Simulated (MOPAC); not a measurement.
MOPAC input (PM3):

```
PM3 FORCE THERMO(298,298) PRECISE LET CHARGE=1 GEO-OK AUX(PRECISION=9) THREADS=1
F2Ga

Ga   -0.00000000 1    0.00000000 1    0.00000024 1
F     0.00000000 1   -0.00000000 1    1.70163165 1
F    -0.00000000 1   -0.00000000 1   -1.70163212 1
```

Output:

```
 *******************************************************************************
 **                                                                           **
 **                              MOPAC v23.2.5                                **
 **                                                                           **
 *******************************************************************************
 ** MOPAC's Digital Object Identifier: https://doi.org/10.5281/zenodo.6511958 **
 **                                                                           **
 ** Please cite the open-source release paper for use of this MOPAC version:  **
 ** J. E. Moussa and J. J. P. Stewart (2026)                                  **
 ** MOPAC: An open-source semiempirical molecular orbital program             **
 ** J. Open Source Softw., 11(119), 8025, https://doi.org/10.21105/joss.08025 **
 *******************************************************************************

                              PM3 CALCULATION RESULTS

 *******************************************************************************
 *  PM3        - The PM3 Hamiltonian to be used
 *  GEO-OK     - OVERRIDE INTERATOMIC DISTANCE AND OTHER SAFETY CHECKS
 *
 *
 *
 *                 CHARGE ON SYSTEM = +1
 *
 *
 *
 *  LET        - OVERRIDE SOME SAFETY CHECKS
 *  PRECISE    - TIGHTER CRITERIA TO BE USED
 *  FORCE      - FORCE CALCULATION SPECIFIED
 *  AUX        - OUTPUT AUXILIARY INFORMATION
 *  THERMO     - THERMODYNAMIC QUANTITIES TO BE CALCULATED
 *******************************************************************************
PM3 FORCE THERMO(298,298) PRECISE LET CHARGE=1 GEO-OK AUX(PRECISION=9) THREADS=1
 F2Ga

   ATOM   CHEMICAL          X               Y               Z
  NUMBER   SYMBOL      (ANGSTROMS)     (ANGSTROMS)     (ANGSTROMS)

     1      Ga         -0.00000000  *   0.00000000  *   0.00000024  *
     2       F          0.00000000  *  -0.00000000  *   1.70163165  *
     3       F         -0.00000000  *  -0.00000000  *  -1.70163212  *

          CARTESIAN COORDINATES

    NO.       ATOM           X           Y           Z

     1        Ga         -0.0000      0.0000      0.0000
     2         F          0.0000     -0.0000      1.7016
     3         F         -0.0000     -0.0000     -1.7016

  F: (PM3): J. J. P. STEWART, J. COMP. CHEM. 10, 209 (1989).
 Ga: (PM3): J. J. P. STEWART, J. COMP. CHEM. 12, 320-341 (1991).

           Empirical Formula: Ga F2  =     3 atoms

      MOLECULAR POINT GROUP   :   D*h

      RHF CALCULATION, NO. OF DOUBLY OCCUPIED LEVELS = 8

          HEAT OF FORMATION =     140.221422 KCALS/MOLE

          CARTESIAN COORDINATE DERIVATIVES

   NUMBER  ATOM         X            Y            Z

     1      Ga      0.001566     0.000000     0.000000
     2       F      0.005002     0.000000     0.000000
     3       F     -0.006568     0.000000     0.000000

 DIPOLE           X         Y         Z       TOTAL
 POINT-CHG.     0.000    -0.000     0.000     0.000
 HYBRID        -0.000    -0.000     0.000     0.000
 SUM            0.000    -0.000     0.000     0.000

          GRADIENT NORM =   0.00840

          MOLECULAR WEIGHT =  107.73

          ROTATIONAL CONSTANTS IN CM(-1)

          A =    0.00000000   B =    0.15322098   C =    0.15322098

           PRINCIPAL MOMENTS OF INERTIA IN UNITS OF 10**(-40)*GRAM-CM**2

          A =        0.0000   B =      182.6953   C =      182.6953

          ORIENTATION OF MOLECULE IN FORCE CALCULATION

    NO.       ATOM         X         Y         Z

     1         Ga       0.0000   -0.0000    0.0000
     2          F       1.7016   -0.0000    0.0000
     3          F      -1.7016    0.0000   -0.0000

    FIRST DERIVATIVES WILL BE USED IN THE CALCULATION OF SECOND DERIVATIVES

    FOR POINT-GROUP D*h  THERE ARE 120 UNIQUE SYMMETRY FUNCTIONS.


(To convert to Hartree/Bohr^2, multiply by (10^(-21) x N x a0^2)/(4.184 x 627.51) =  0.0642)

           FORCE MATRIX IN MILLIDYNES/ANGSTROM

                 Ga  1       F  2       F  3
 ------------------------------------------
    Ga    1  22.911533
     F    2  11.456172  11.396804
     F    3  11.455753   0.061073  11.396804

          HEAT OF FORMATION =     140.221422 KCALS/MOLE

          ZERO POINT ENERGY       3.379 KCAL/MOL

           NORMAL COORDINATE ANALYSIS (Total motion = 1 Angstrom)

   Root No.       1         2         3         4

                 1 Piu     1 Piu     1 Sig     1 Siu

                  50.1      50.1    1006.4    1257.4

           1    0.0000   -0.0000   -0.0000    0.2141
           2    0.2141    0.0042    0.0000    0.0000
           3   -0.0042    0.2141   -0.0000    0.0000
           4   -0.0000    0.0000    0.5000   -0.3929
           5   -0.3929   -0.0077   -0.0000   -0.0000
           6    0.0077   -0.3929    0.0000   -0.0000
           7   -0.0000    0.0000   -0.5000   -0.3929
           8   -0.3929   -0.0077   -0.0000   -0.0000
           9    0.0077   -0.3929   -0.0000   -0.0000

           MASS-WEIGHTED COORDINATE ANALYSIS (NORMAL COORDINATES)

   Root No.       1         2         3         4

                 1 Piu     1 Piu     1 Sig     1 Siu

                  50.1      50.1    1006.4    1257.4

           1    0.0000   -0.0000   -0.0000    0.5939
           2    0.5938    0.0116    0.0000    0.0000
           3   -0.0116    0.5938   -0.0000    0.0000
           4   -0.0000    0.0000    0.7071   -0.5689
           5   -0.5688   -0.0111   -0.0000   -0.0000
           6    0.0111   -0.5688    0.0000   -0.0000
           7   -0.0000    0.0000   -0.7071   -0.5689
           8   -0.5688   -0.0111   -0.0000   -0.0000
           9    0.0111   -0.5688   -0.0000   -0.0000

          DESCRIPTION OF VIBRATIONS

 VIBRATION          2    1Piu        ATOM PAIR     ENERGY CONTRIBUTION    RADIAL
 FREQUENCY            50.07         Ga1 -- F 2         +50.0% ( 67.7%)      0.0%
 TRANSITION DIPOLE   2.4178         Ga1 -- F 3         +50.0% ( 67.7%)      0.0%
 TRAVEL (Ang.)       0.3262
 REDUCED MASS       12.6549
 EFFECTIVE MASS     33.2548
 FORCE CONSTANT      0.0187

 VIBRATION          3    1Sig        ATOM PAIR     ENERGY CONTRIBUTION    RADIAL
 FREQUENCY          1006.36         Ga1 -- F 2         +50.0% ( 70.9%)    100.0%
 TRANSITION DIPOLE   0.0000         Ga1 -- F 3         +50.0% ( 70.9%)    100.0%
 TRAVEL (Ang.)       0.0840
 REDUCED MASS        9.4992
 EFFECTIVE MASS     18.9984
 FORCE CONSTANT      5.6682

 VIBRATION          4    1Siu        ATOM PAIR     ENERGY CONTRIBUTION    RADIAL
 FREQUENCY          1257.41         Ga1 -- F 3         +50.0% ( 74.9%)    100.0%
 TRANSITION DIPOLE   3.0226         Ga1 -- F 2         +50.0% ( 74.9%)    100.0%
 TRAVEL (Ang.)       0.0651
 REDUCED MASS       12.6549
 EFFECTIVE MASS     33.2548
 FORCE CONSTANT     11.7887

      SYMMETRY NUMBER FOR POINT-GROUP D*h =  2

          SYSTEM IS A GROUND STATE

 F2Ga

          MOLECULE IS LINEAR

          THERE ARE  4 GENUINE VIBRATIONS IN THIS SYSTEM
          THIS THERMODYNAMICS CALCULATION IS LIMITED TO
          MOLECULES WHICH HAVE NO INTERNAL ROTATIONS

                    CALCULATED THERMODYNAMIC PROPERTIES
                                          *
   TEMP. (K)   PARTITION FUNCTION   H.O.F.    ENTHALPY  HEAT CAPACITY ENTROPY
                                   KCAL/MOL   CAL/MOLE    CAL/K/MOL  CAL/K/MOL

 298.00  VIB.     0.2190D+02                  1077.7981     4.4948     9.7507
         ROT.     0.6759D+03                   592.1869     1.9872    14.9359
         INT.     0.1481D+05                  1669.9849     6.4820    24.6866
         TRA.     0.1081D+28                  1480.4672     4.9680    39.9378
         TOT.                      140.221    3150.4521    11.4500    64.6243

   *: NOTE: HEATS OF FORMATION ARE RELATIVE TO THE
            ELEMENTS IN THEIR STANDARD STATE AT 298K
              (=  Standard Enthalpy of Formation).

            Hvib:  Zero-point energy is not included.
                   frequencies of less than zero cm-1 are not included.
            Hrot = (3/2)RT
            Htra = (3/2)RT + pV = (5/2)RT

            Heat capacity is Cp, not Cv

          For more information, see: HTTP://OpenMOPAC.net/Manual/thermochemistry.html

           FORCE CONSTANT IN CARTESIAN COORDINATES (Millidynes/A)

    ATOM   CHEMICAL       X               Y               Z
   NUMBER   SYMBOL  FORCE CONSTANT  FORCE CONSTANT  FORCE CONSTANT

      1      Ga       22.911867        0.036331        0.036331
      2       F       11.396196        0.009184        0.009184
      3       F       11.396196        0.009184        0.009184

 **********************
 *                    *
 * JOB ENDED NORMALLY *
 *                    *
 **********************

 == MOPAC DONE ==
```

The dipole moment of an ion depends on the origin.
